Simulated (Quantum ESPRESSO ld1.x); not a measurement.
Results of a calculation; reference values are marked as such.
Q: Ac3+, 86 electrons, occupied as [Xe] 4f14 5d10 6s1 6p6 5f1 (not the ground configuration). Level of theory: scalar-relativistic Kohn-Sham, LDA (Slater exchange, Perdew-Zunger correlation), spin-polarised, spherical densities, point nucleus; open shells are filled with parallel spins first (ld1.x of Quantum ESPRESSO 7.5). Some entries of the table are withheld. Estimate them.

orbital  occ.  eigenvalue (hartree)  r(max) (bohr)  <1/r> (bohr^-1)
1s up       1              -3934.64       0.008610            115.9
1s down     1              -3934.64       0.008610            115.9
2s up       1              -727.088        0.05079            27.29
2s down     1              -727.087        0.05079            27.29
2p up       3              -610.657        0.04304            23.15
2p down     3              -610.655        0.04304            23.15
3s up       1              -181.914         0.1435            10.08
3s down     1              -181.910         0.1435            10.08
3p up       3              -149.327         0.1455            8.905
3p down     3              -149.324         0.1455            8.905
3d up       5              -119.639         0.1187            8.295
3d down     5              -119.636         0.1187            8.295
4s up       1              -45.7861         0.3203            4.384
4s down     1              -45.7823         0.3204            4.384
4p up       3              -35.1310         0.3410            3.883
4p down     3              -35.1271         0.3410            3.883
4d up       5              -23.9373         0.3447            3.506
4d down     5              -23.9331         0.3447            3.506
4f up       7              -11.8849         0.3016            3.154
4f down     7              -11.8799         0.3016            3.154
5s up       1              -10.4800         0.6732            1.948
5s down     1              -10.4668         0.6731            1.949
5p up       3              -7.25625         0.7483            1.681
5p down     3              -7.23874         0.7480            1.683
5d up       5              -3.77209         0.8580            1.370
5d down     5              -3.74601         0.8568            1.374
6s up       1              -2.32924          1.457           0.8274
6s down     0              -2.28540          1.456           0.8255
6p up       3              -1.55253          1.731           0.6725
6p down     3              -1.51570          1.737           0.6668
5f up       1              -0.80521          1.245           0.7846
6d up       0              -0.79346          2.369           0.4705
6d down     0              -0.77404          2.397           0.4619
5f down     0              -0.76955          1.239           0.7787
7s up       0                   (1)          3.213           0.3748
7s down     0                   (2)          3.237           0.3717

A: 
(1) 7s up eigenvalue (hartree): -0.76527
(2) 7s down eigenvalue (hartree): -0.75480

Time and hardware: the run behind this took 1 s (wall time) on one thread of Intel Xeon at 2.6 GHz. The host was shared with other jobs, which can slow a run.
